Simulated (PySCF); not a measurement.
C₃H₉BOS (SMILES COB(C)SC), singlet, at a GFN2-xTB geometry; PBE0/6-31G, SS(V)PE(water) in PySCF.

Input for PySCF:
```python
from pyscf import gto, scf, dft, solvent

mol = gto.M(
    atom='''
B     0.083894    0.525842    0.202363
C     0.377713    1.945980    0.853979
H     0.981279    1.868837    1.753573
H    -0.547899    2.456246    1.118887
H     0.903728    2.597824    0.157042
O    -0.633535    0.320977   -0.916184
C    -1.230325    1.345921   -1.672199
H    -0.477779    2.051552   -2.033013
H    -1.728172    0.878682   -2.522438
H    -1.964824    1.891349   -1.074376
S     0.738279   -0.967719    0.979691
C     0.124666   -2.273002   -0.136751
H    -0.959599   -2.245354   -0.155850
H     0.475101   -3.219121    0.260914
H     0.522179   -2.106926   -1.132319
''',
    basis='6-31g',
    charge=0,
    spin=0,
    verbose=4,
)

mf = dft.RKS(mol)
mf.xc = 'pbe0'
mf = mf.PCM()
mf.with_solvent.method = 'SS(V)PE'
mf.with_solvent.eps = 78.3553
mf.kernel()
```

Write the output that PySCF gives for this input, abridged.


```
PySCF version 2.14.0

[INPUT] verbose = 4
[INPUT] num. atoms = 15
[INPUT] num. electrons = 56
[INPUT] charge = 0
[INPUT] spin (= nelec alpha-beta = 2S) = 0
[INPUT] symmetry False subgroup None
[INPUT] Mole.unit = angstrom
[INPUT] Symbol           X                Y                Z      unit          X                Y                Z       unit  Magmom
[INPUT]  1 B      0.083894000000   0.525842000000   0.202363000000 AA    0.158536683494   0.993697364794   0.382410647745 Bohr   0.0
[INPUT]  2 C      0.377713000000   1.945980000000   0.853979000000 AA    0.713774123688   3.677369243881   1.613786426130 Bohr   0.0
[INPUT]  3 H      0.981279000000   1.868837000000   1.753573000000 AA    1.854348561787   3.531590101454   3.313772709432 Bohr   0.0
[INPUT]  4 H     -0.547899000000   2.456246000000   1.118887000000 AA   -1.035379053923   4.641632234558   2.114389994336 Bohr   0.0
[INPUT]  5 H      0.903728000000   2.597824000000   0.157042000000 AA    1.707798411101   4.909175879822   0.296766370054 Bohr   0.0
[INPUT]  6 O     -0.633535000000   0.320977000000  -0.916184000000 AA   -1.197207640326   0.606558622285  -1.731336839709 Bohr   0.0
[INPUT]  7 C     -1.230325000000   1.345921000000  -1.672199000000 AA   -2.324977294206   2.543422075301  -3.159998135772 Bohr   0.0
[INPUT]  8 H     -0.477779000000   2.051552000000  -2.033013000000 AA   -0.902871458069   3.876871410304  -3.841837777680 Bohr   0.0
[INPUT]  9 H     -1.728172000000   0.878682000000  -2.522438000000 AA   -3.265771776142   1.660468330585  -4.766716986196 Bohr   0.0
[INPUT] 10 H     -1.964824000000   1.891349000000  -1.074376000000 AA   -3.712979242972   3.574131615970  -2.030276394806 Bohr   0.0
[INPUT] 11 S      0.738279000000  -0.967719000000   0.979691000000 AA    1.395145113518  -1.828723875538   1.851347676701 Bohr   0.0
[INPUT] 12 C      0.124666000000  -2.273002000000  -0.136751000000 AA    0.235584597045  -4.295351260589  -0.258421937260 Bohr   0.0
[INPUT] 13 H     -0.959599000000  -2.245354000000  -0.155850000000 AA   -1.813379299407  -4.243104112697  -0.294513816513 Bohr   0.0
[INPUT] 14 H      0.475101000000  -3.219121000000   0.260914000000 AA    0.897810771507  -6.083257051836   0.493056002065 Bohr   0.0
[INPUT] 15 H      0.522179000000  -2.106926000000  -1.132319000000 AA    0.986775297999  -3.981513104725  -2.139772795641 Bohr   0.0

nuclear repulsion = 289.627357850601
number of shells = 50
number of NR pGTOs = 192
number of NR cGTOs = 76
basis = 6-31g
ecp = {}

******** <class 'pyscf.solvent._attach_solvent.PCMRKS'> ********
method = PCMRKS
initial guess = minao
damping factor = 0
level_shift factor = 0
DIIS = <class 'pyscf.scf.diis.CDIIS'>
diis_start_cycle = 1
diis_space = 8
diis_damp = 0
SCF conv_tol = 1e-09
SCF conv_tol_grad = None
SCF max_cycles = 50
direct_scf = True
direct_scf_tol = 1e-13
XC library pyscf.dft.libxc version 7.1.2
    S. Lehtola, C. Steigemann, M. J. T. Oliveira, and M. A. L. Marques,  SoftwareX 7, 1–5 (2018)
XC functionals = pbe0
    C. Adamo and V. Barone,  J. Chem. Phys. 110, 6158 (1999)
    M. Ernzerhof and G. E. Scuseria,  J. Chem. Phys. 110, 5029 (1999)
radial grids:
    Treutler-Ahlrichs [JCP 102, 346 (1995); DOI:10.1063/1.469408] (M4) radial grids

becke partition: Becke, JCP 88, 2547 (1988); DOI:10.1063/1.454033
pruning grids: <function nwchem_prune>
grids dens level: 3
symmetrized grids: False
atomic radii adjust function: <function treutler_atomic_radii_adjust>
small_rho_cutoff = 0
******** <class 'pyscf.solvent.pcm.PCM'> (In testing) ********

WARN: PCM is an experimental feature. It is still in testing.
Features and APIs may be changed in the future.

lebedev_order = 29 (302 grids per sphere)
eps = 78.3553
frozen = False
Set gradient conv threshold to 3.16228e-05
Initial guess from minao.
tot grids = 177640
PCM E_diel = -0.000417049634474783
Solvent Energy = -0.000417049634474783
init E= -618.08841207232
  HOMO = -0.287516743138607  LUMO = -0.0351416060552905  gap/eV = 6.86748
PCM E_diel = -0.0120545473555
Solvent Energy = -0.0120545473555
cycle= 1 E= -617.503658288151  delta_E= 0.585  |g|= 0.573  |ddm|= 3.46
  HOMO = -0.205499757660215  LUMO = 0.0640923098577995  gap/eV = 7.33597
PCM E_diel = -0.009449201391857
Solvent Energy = -0.009449201391857
cycle= 2 E= -617.439778268771  delta_E= 0.0639  |g|= 0.827  |ddm|=  1.2
  HOMO = -0.246664098513169  LUMO = 0.0332208283153723  gap/eV = 7.61606
PCM E_diel = -0.00861026556429681
Solvent Energy = -0.00861026556429681
cycle= 3 E= -617.572523772257  delta_E= -0.133  |g|= 0.0992  |ddm|= 0.739
  HOMO = -0.256357692471891  LUMO = 0.0293059920757905  gap/eV = 7.77330
PCM E_diel = -0.00914394333695116
Solvent Energy = -0.00914394333695116
cycle= 4 E= -617.574810089654  delta_E= -0.00229  |g|= 0.0194  |ddm|= 0.112
  HOMO = -0.256689392414685  LUMO = 0.0290716916362501  gap/eV = 7.77596
PCM E_diel = -0.00916303427052447
Solvent Energy = -0.00916303427052447
cycle= 5 E= -617.574900174257  delta_E= -9.01e-05  |g|= 0.00439  |ddm|= 0.0195
  HOMO = -0.2557038703393  LUMO = 0.0296788770756904  gap/eV = 7.76566
PCM E_diel = -0.00911359460900874
Solvent Energy = -0.00911359460900874
cycle= 6 E= -617.574906294107  delta_E= -6.12e-06  |g|= 0.00072  |ddm|= 0.00742
  HOMO = -0.255838974284896  LUMO = 0.0296947717674445  gap/eV = 7.76977
PCM E_diel = -0.00912327608782836
Solvent Energy = -0.00912327608782836
cycle= 7 E= -617.57490643594  delta_E= -1.42e-07  |g|= 0.000253  |ddm|= 0.00136
  HOMO = -0.255835052757392  LUMO = 0.0296474738418915  gap/eV = 7.76838
PCM E_diel = -0.00912215093099807
Solvent Energy = -0.00912215093099807
cycle= 8 E= -617.574906458244  delta_E= -2.23e-08  |g|= 1.96e-05  |ddm|= 0.000413
  HOMO = -0.255834060072859  LUMO = 0.0296506130735865  gap/eV = 7.76843
PCM E_diel = -0.00912240305086168
Solvent Energy = -0.00912240305086168
cycle= 9 E= -617.574906458384  delta_E= -1.4e-10  |g|= 1.96e-06  |ddm|= 4.7e-05
  HOMO = -0.255834012222999  LUMO = 0.0296507285542951  gap/eV = 7.76844
PCM E_diel = -0.00912241491198591
Solvent Energy = -0.00912241491198591
Extra cycle  E= -617.574906458384  delta_E= -4.55e-13  |g|= 1.95e-06  |ddm|= 6.3e-06
converged SCF energy = -617.574906458384
```
